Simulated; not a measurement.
Reactions of `[CH3][GaH][CH2]O`.

Isolated molecules relaxed with PBE0-D4/def2-TZVP; ΔE leaves out vibrations. CCSD(T)/CBS is the MP2 limit (def2-TZVPP, def2-QZVPP) plus CCSD(T) − MP2 in def2-TZVPP, frozen cores. This one scheme is used for every species. Double bonds are as drawn, so ΔE can hold a change between cis and trans. DFT in def2-TZVPP. B3LYP here is the variant with VWN-RPA as its local correlation; programs differ in this. For Ga, Ge outer-core shells are correlated without core-valence functions, which leaves a few kJ/mol of doubt a bond. Scalar relativity is left out up to krypton. One conformer a species, not always the lowest. Close contacts that the SMILES don't draw, and that count in the energies: O···B 1.68 Å in `BCO`.

| reaction | CCSD(T)/CBS(def2) (kcal/mol) |
| --- | --- |
| `[CH3][GaH][CH2]O` + fluoromethane → `[CH3][GaH][CH2]F` + CH₃OH | -0.5 |
| `[CH3][GaH][CH2]O` + `BCO` → `BCOCO` + `[CH3][GaH2]` | 1.5 |
| `[CH3][GaH][CH2]O` + disiloxane → `[CH3][GaH][SiH3]` + `OCO[SiH3]` | ? |
| `[CH3][GaH][CH2]O` + `O=C/N=C\[SiH3]` → `[CH3][GaH]/[N]=C\[SiH3]` + `O=CCO` | -15.1 |
| `[CH3][GaH][CH2]O` + `O[SiH2][O][GeH3]` → `CO[SiH2][O][GeH3]` + `O[CH2][GaH2]` | 24.0 |
| `[CH3][GaH][CH2]O` + `N=C=O` → `[CH3][GaH][N]=C=O` + CH₃OH | -30.6 |
| `[CH3][GaH][CH2]O` + `SS` → `[CH3][GaH][S]S` + CH₃OH | -31.6 |
| `[CH3][GaH][CH2]O` + `BC(C)(C)C` → `[BH2][GaH][CH3]` + `CC(C)(C)CO` | -0.7 |
| `[CH3][GaH][CH2]O` + `O=C(O)C(F)(F)F` → `COC(=O)C(F)(F)F` + `O[CH2][GaH2]` | ? |
| `[CH3][GaH][CH2]O` + `C#CS[SiH3]` → `C#[C][GaH][CH3]` + `OCS[SiH3]` | ? |

**Question.** Fill in the missing values. (Best estimate.)

**Answer.** The calculation gave: `[CH3][GaH][CH2]O` + disiloxane → `[CH3][GaH][SiH3]` + `OCO[SiH3]`: +27.5 kcal/mol; `[CH3][GaH][CH2]O` + `O=C(O)C(F)(F)F` → `COC(=O)C(F)(F)F` + `O[CH2][GaH2]`: +18.6 kcal/mol; `[CH3][GaH][CH2]O` + `C#CS[SiH3]` → `C#[C][GaH][CH3]` + `OCS[SiH3]`: -17.5 kcal/mol.

Largest T1 diagnostic: 0.018, for `N=C=O`.

Wall times of runs on species here (4 to 18 atoms): PBE0-D4/def2-TZVPP single point (28 runs), 0.55 to 4.9 s each on 2 to 4 threads, plus one NVIDIA H100 GPU for 4 of the runs; PBE0-D4/def2-TZVP vibrational analysis (22 runs), 7.5 s to 4.4 min each on 2 to 4 threads, plus one NVIDIA H100 GPU for one of the runs. They ran on various AMD EPYC, Arm Neoverse and Intel Xeon processors (where recorded). Some hosts and some GPUs were shared, so the times are rough. The program was a development build.
